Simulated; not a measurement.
Reactions of `B[NH][Al]([CH3])[CH3]`.

Gas-phase electronic energies from the program, PBE0-D4/def2-TZVP geometries. CCSD(T)/CBS is the MP2 limit (def2-TZVPP, def2-QZVPP) plus CCSD(T) − MP2 in def2-TZVPP, frozen cores. This one scheme is used for every species. DFT in def2-TZVPP. def2 core potentials past Kr. For As, Ge, I, Te outer-core shells are correlated without core-valence functions, which leaves a few kJ/mol of doubt a bond. Scalar relativity is left out up to krypton. One conformer a species, not always the lowest. Close contacts that the SMILES don't draw, and that count in the energies: I···B 2.47 Å in `BC(Cl)I`.

| reaction | CCSD(T)/CBS(def2) (kJ/mol) |
| --- | --- |
| `B[NH][Al]([CH3])[CH3]` + `CC(O)CF` → `[CH3][Al]([CH3])[CH2]F` + `BNC(C)O` | ? |
| `B[NH][Al]([CH3])[CH3]` + `N[AsH2]` → `B[AsH]N` + `[CH3][Al]([CH3])[NH2]` | 111 |
| `B[NH][Al]([CH3])[CH3]` + `C=CC(=N)F` → `C=[CH][Al]([CH3])[CH3]` + `BNC(=N)F` | 107 |
| `B[NH][Al]([CH3])[CH3]` + H₂Te → `[CH3][Al]([CH3])[TeH]` + `BN` | -48 |
| `B[NH][Al]([CH3])[CH3]` + `OB1CO1` → `BOB1CO1` + `[CH3][Al]([CH3])[NH2]` | ? |
| `B[NH][Al]([CH3])[CH3]` + H₂ → `[CH3][AlH][CH3]` + `BN` | 70 |
| `B[NH][Al]([CH3])[CH3]` + `C#[C][GeH3]` → `C#[C][Al]([CH3])[CH3]` + `B[NH][GeH3]` | ? |
| `B[NH][Al]([CH3])[CH3]` + `[CH2]1[NH][AlH]1` → `B[N]1[CH2][AlH]1` + `[CH3][Al]([CH3])[NH2]` | -7 |
| `B[NH][Al]([CH3])[CH3]` + `ClCI` → `BC(Cl)I` + `[CH3][Al]([CH3])[NH2]` | 93 |
| `B[NH][Al]([CH3])[CH3]` + `COB(O)O` → `[CH3][Al]([CH3])[O]B(O)O` + `BNC` | -91 |

**Question.** Fill in the missing values. (Best estimate.)

**Answer.** The calculation gave: `B[NH][Al]([CH3])[CH3]` + `CC(O)CF` → `[CH3][Al]([CH3])[CH2]F` + `BNC(C)O`: +129.1 kJ/mol; `B[NH][Al]([CH3])[CH3]` + `OB1CO1` → `BOB1CO1` + `[CH3][Al]([CH3])[NH2]`: +14.0 kJ/mol; `B[NH][Al]([CH3])[CH3]` + `C#[C][GeH3]` → `C#[C][Al]([CH3])[CH3]` + `B[NH][GeH3]`: +35.1 kJ/mol.

Largest T1 diagnostic: 0.015, for `[CH2]1[NH][AlH]1`.

Wall times of runs on species here (2 to 15 atoms): PBE0-D4/def2-TZVPP single point (27 runs), 0.05 to 4.1 s each on 2 to 4 threads, plus one NVIDIA H100 GPU for one of the runs; PBE0-D4/def2-TZVP vibrational analysis (24 runs), 0.15 s to 2.8 min each on 2 to 4 threads. They ran on various AMD EPYC, Arm Neoverse and Intel Xeon processors (where recorded). Some hosts and some GPUs were shared, so the times are rough. The program was a development build.
